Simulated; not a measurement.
A set of 12 reactions (ligand exchange), with CCSD(T)/CBS values in kJ/mol:

```json
{"reaction": "`CO[SiH2]N[SiH2]F` + NH₃ → `CO[SiH2]N` + `N[SiH2]F`", "ΔE": "6.8"}
{"reaction": "`C#C[O][SbH2]` + `O[SiH3]` → `[SiH3][O][SbH2]` + `C#CO`", "ΔE": "10.5"}
{"reaction": "`O[SiH](O)S[SiH](O)F` + `[NH2][GeH3]` → `O[SiH](F)[NH][GeH3]` + `O[SiH](O)S`", "ΔE": "-5.3"}
{"reaction": "`[SiH3]BCBr` + `[OH][SnH]([F])[F]` → `[F][SnH]([F])[O][SiH3]` + `BCBr`", "ΔE": "-110.5"}
{"reaction": "`CO[Si@H](Cl)[Si@H](O)Cl` + HBr → `O[SiH](Cl)Br` + `CO[SiH2]Cl`", "ΔE": "-111.0"}
{"reaction": "`[NH2][GeH2][SiH2]F` + H–F → `[NH2][GeH2][F]` + `F[SiH3]`", "ΔE": "-73.8"}
{"reaction": "`[SiH3]OBCl` + HCl → `ClBCl` + `O[SiH3]`", "ΔE": "56.2"}
{"reaction": "`[OH][In]([F])[F]` + HBr → `[F][In]([F])[Br]` + H₂O", "ΔE": "-107.1"}
{"reaction": "`[OH][Al]([Cl])[O][SiH3]` + `C[SiH2]N` → `C[SiH2]N[SiH3]` + `[OH][Al]([OH])[Cl]`", "ΔE": "50.5"}
{"reaction": "`[SiH3][CH2][GaH][SH]` + `OC(O)(O)F` → `OC(O)(F)O[SiH3]` + `[CH3][GaH][SH]`", "ΔE": "-76.3"}
{"reaction": "`F[CH]1[CH2][Al]1[SiH3]` + `[OH][SnH2][OH]` → `[OH][SnH2][O][SiH3]` + `F[CH]1[CH2][AlH]1`", "ΔE": "-87.0"}
{"reaction": "`[SiH3][NH][SnH3]` + `ClC[TeH]` → `[SiH3][Te]CCl` + `[NH2][SnH3]`", "ΔE": "-0.9"}
```

Gas-phase electronic energies from the program, PBE0-D4/def2-TZVP geometries. CCSD(T)/CBS is the MP2 limit (def2-TZVPP, def2-QZVPP) plus CCSD(T) − MP2 in def2-TZVPP, frozen cores. This one scheme is used for every species. DFT in def2-TZVPP. B3LYP here is the variant with VWN-RPA as its local correlation; programs differ in this. Elements past krypton have def2 core potentials. For Br, Ga, Ge, In, Sb, Sn, Te outer-core shells are correlated without core-valence functions, which leaves a few kJ/mol of doubt a bond. Scalar relativity is left out up to krypton. Each species was taken in one conformer, which may not be the lowest. Close contacts that the SMILES don't draw, and that count in the energies: Br···B 2.29 Å in `[SiH3]BCBr`; Br···B 2.32 Å in `BCBr`.

Problem. Give the mean, mean absolute and largest difference (level minus CCSD(T)/CBS, kJ/mol) for: PBE0-D4, B3LYP-D4, ωB97X-V, B2PLYP, PBE, r2SCAN, PBE0, HF/def2-TZVPP, SCS-MP2/def2-TZVPP, CCSD/def2-TZVPP, HF/def2-QZVPP, SCS-MP2/def2-QZVPP, HF/CBS(def2), CCSD/CBS(def2). (An estimate is asked.)

Solution. Computed: 
| level | mean | mean absolute | largest |
| --- | --- | --- | --- |
| PBE0-D4 | 4.3 | 8.6 | 20.2 |
| B3LYP-D4 | 1.0 | 3.0 | 9.2 |
| ωB97X-V | -0.1 | 2.9 | -10.9 |
| B2PLYP | -1.9 | 4.1 | -14.1 |
| PBE | 6.1 | 12.4 | 33.4 |
| r2SCAN | 1.0 | 4.4 | 11.0 |
| PBE0 | 2.9 | 7.7 | 22.4 |
| HF/def2-TZVPP | -11.2 | 17.5 | -35.8 |
| SCS-MP2/def2-TZVPP | -3.1 | 5.8 | -16.5 |
| CCSD/def2-TZVPP | -0.7 | 3.3 | -7.7 |
| HF/def2-QZVPP | -11.8 | 18.8 | -38.0 |
| SCS-MP2/def2-QZVPP | -3.8 | 5.7 | -14.8 |
| HF/CBS(def2) | -11.9 | 19.0 | -38.3 |
| CCSD/CBS(def2) | -1.6 | 2.7 | -4.5 |

The largest T1 diagnostic in the set is 0.018, for `[OH][In]([F])[F]` (customary mark 0.02).

CCSD(T)/CBS is a level of theory with its own doubt, and the functionals carry their triple-zeta basis error, so these figures describe this set and don't rank the functionals.

Wall times of runs on species here (2 to 14 atoms): PBE0-D4/def2-TZVPP single point (46 runs), 0.15 to 7 s each on 2 to 4 threads, plus one NVIDIA H100 GPU for 3 of the runs; B3LYP-D4/def2-TZVPP single point (46 runs), 0.25 to 9 s each on 2 to 4 threads, plus one NVIDIA H100 GPU for 3 of the runs; CCSD(T)/def2-QZVPP single point (12 runs), 0.75 to 33 s each on 2 to 4 threads, plus one NVIDIA H100 GPU for 5 of the runs; MP2/def2-QZVPP single point (34 runs), 4 to 29 s each on 2 to 4 threads, plus one NVIDIA H100 GPU for 4 of the runs; CCSD(T)/def2-TZVPP single point (46 runs), 0.25 s to 3.2 min each on 2 to 4 threads, plus one NVIDIA H100 GPU for 8 of the runs; PBE0-D4/def2-TZVP vibrational analysis (38 runs), 0.8 s to 3.2 min each on 2 to 4 threads, plus one NVIDIA H100 GPU for one of the runs. They ran on various AMD EPYC, Arm Neoverse and Intel Xeon processors (where recorded). Some hosts and some GPUs were shared, so the times are rough. The program was a development build.
